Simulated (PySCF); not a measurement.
**Ionising TeAt**

TPSS; basis Te cc-pVDZ-PP with ECP28, At cc-pVDZ-PP with ECP60; scalar-relativistic core potentials; PySCF 2.14. Neutral (UKS): doublet (π ↑), Re = 2.783 Å, ωe = 181 cm⁻¹, De = 2.14 eV, HOMO -5.08 eV, LUMO -4.99 eV.

TeAt⁺ (UKS): triplet (π ↑↑), Re = 2.695 Å, ωe = 206 cm⁻¹. The energies at the minima are -530.32849 hartree for TeAt and -530.03634 for TeAt⁺.

Question: Work out the adiabatic ionisation energy, without and with harmonic zero-point energies (1 hartree = 27.2114 eV, 1 eV = 8065.5 cm⁻¹), and the change of the bond length.

Answer: At TPSS: 0.29215 hartree = 7.950 eV between the minima; the zero-point term (206.0 − 181.0)/2 cm⁻¹ = +0.002 eV makes it 7.951 eV. Re changes by -8.8 pm against the neutral. The electron leaves a π orbital, and the shorter bond of the ion fits an antibonding orbital, or a change in how ionic the bond is.

Spin–orbit coupling is left out, which matters for elements this heavy, above all for dissociation energies. States were picked by a PBE0 search and need not be the measured ground states.
